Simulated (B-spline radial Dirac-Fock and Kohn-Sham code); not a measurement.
Method: Dirac-Fock ΔSCF + Breit + QED. Computed with an atomic code on a B-spline grid. The model has no electron correlation.

Q: An atom or ion in its tabulated ground configuration has these computed binding energies (the last is its least bound level). Which is it?

```
level  binding energy (eV)
   1s              25615.0
   2s               5568.8
   2p               5254.1
```

A: Rh³⁶⁺: Z = 45 with 9 electrons, [He] 2s2 2p5. The hydrogen-like estimate √(E/Ry) = 43.4 for the K level lies 1.6 below Z (screening lowers it, relativity raises it); the outermost level, at 5254.1 eV, fixes the charge.

Q: Identify the element and charge state from the binding energies below (tabulated ground configuration; the least bound level is included).

| level | binding energy (eV) |
| --- | --- |
| L3 | 6596.2 |
| M1 | 1790.0 |
| M5 | 1165.7 |
| N4 | 260.5 |
| N5 | 256.1 |
| O1 | 152.0 |
| N6,7 | 127.5 |

A: Pm⁸⁺: Z = 61 with 53 electrons, [Kr] 4d10 4f3 5s2 5p2.

Q: An atom or ion in its tabulated ground configuration has these computed binding energies (the last is its least bound level). Which is it?

```csv
level,binding energy (eV)
2s,28872.6
2p3/2,22758.4
3p1/2,9145.9
3p3/2,7889.2
4p1/2,4108.0
4p3/2,3704.3
4d,3374.8
```

A: Cf⁵⁴⁺: Z = 98 with 44 electrons, [Kr] 4d8.

Q: Identify the element and charge state from the binding energies below (tabulated ground configuration; the least bound level is included).

```csv
level,binding energy (eV)
1s,80735.8
2p1/2,13750.1
4p3/2,567.3
4d3/2,372.2
5s,131.1
5d3/2,20.07
5d5/2,18.55
```

A: Au⁺: Z = 79 with 78 electrons, [Xe] 4f14 5d10. The hydrogen-like estimate √(E/Ry) = 77.0 for the K level lies 2.0 below Z (screening lowers it, relativity raises it); the outermost level, at 18.55 eV, fixes the charge.

Q: An atom or ion in its tabulated ground configuration has these computed binding energies (the last is its least bound level). Which is it?

```
level  binding energy (eV)
   2s              13306.6
   3s               4528.7
3p1/2               4296.2
3p3/2               4028.1
3d3/2               3654.3
3d5/2               3596.4
   4s               2159.9
```

A: Hf⁴²⁺: Z = 72 with 30 electrons, [Ar] 3d10 4s2.
